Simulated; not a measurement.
C6H22Si6⁻, a cluster cut from zinc blende SiC (hydrogen-capped). Charge -1, multiplicity 2. Geometry PBE-D4/def2-SVP; atoms count from 1.

Cartesian coordinates in Å:
```
Si -3.188 0.669 1.116
Si 1.400 1.973 0.615
Si -2.291 -2.370 0.994
Si 2.259 -0.938 0.499
Si -0.653 -0.173 -0.482
Si 3.584 1.115 -1.431
C -3.729 -1.148 1.188
C 0.759 0.194 0.750
C -2.139 1.012 -0.415
C 2.169 2.321 -1.089
C -1.257 -1.976 -0.534
C 3.056 -0.687 -1.210
H -2.514 1.095 2.397
H -4.470 1.515 1.024
H 2.315 2.399 1.746
H 0.194 2.918 0.748
H -1.466 -2.456 2.255
H -2.911 -3.767 0.813
H 3.283 -0.881 1.615
H 1.761 -2.392 0.536
H -0.024 0.068 -1.868
H 4.782 1.434 -0.563
H 4.068 1.315 -2.875
H -4.271 -1.346 2.140
H -4.463 -1.332 0.366
H 0.360 0.035 1.778
H -1.770 2.062 -0.386
H -2.766 0.909 -1.339
H 2.532 3.371 -1.145
H 1.384 2.202 -1.874
H -0.377 -2.657 -0.574
H -1.859 -2.162 -1.461
H 3.930 -1.365 -1.334
H 2.315 -0.956 -2.000
```

Single mean-field runs in def2-TZVP are fitted with def2-universal-jkfit. The highest occupied level of the relaxed charge -1 doublet lies above zero (up to 1.72 eV). By energy differences it is unbound by 0.95 eV (each at its own geometry, against the charge 0 singlet, at PBE0-D4/def2-TZVP) and held by the finite basis.

**Question.** Estimate the Mulliken populations of the heavy atoms from the PBE0/def2-TZVP orbitals of the program.

**Answer.** 
| atom | charge (e) | spin (α − β) |
| --- | --- | --- |
| Si1 | 0.14 | 0.13 |
| Si2 | 0.07 | 0.19 |
| Si3 | 0.14 | 0.13 |
| Si4 | 0.07 | 0.19 |
| Si5 | 0.02 | 0.27 |
| Si6 | 0.17 | 0.10 |
| C7 | -0.36 | -0.06 |
| C8 | -0.15 | -0.07 |
| C9 | -0.28 | -0.12 |
| C10 | -0.35 | -0.07 |
| C11 | -0.28 | -0.12 |
| C12 | -0.35 | -0.07 |
Mulliken values depend strongly on the basis.

**Question.** Where does the spin sit?

**Answer.** Summed by element: Si 1.00, C -0.52, H 0.52, of 1 unpaired in all. Largest on single atoms: Si5 0.27, Si2 0.19, Si4 0.19.

**Question.** And the Mayer bond orders between heavy atoms (over 0.3)?

**Answer.** Si1–C7 0.96 (1.90 Å); Si1–C9 0.94 (1.89 Å); Si2–C8 0.91 (1.90 Å); Si2–C10 0.91 (1.90 Å); Si3–C7 0.96 (1.90 Å); Si3–C11 0.94 (1.89 Å); Si4–C8 0.91 (1.90 Å); Si4–C12 0.91 (1.90 Å); Si5–C8 0.96 (1.91 Å); Si5–C9 0.83 (1.90 Å); Si5–C11 0.83 (1.90 Å); Si6–C10 0.97 (1.89 Å); Si6–C12 0.97 (1.89 Å).
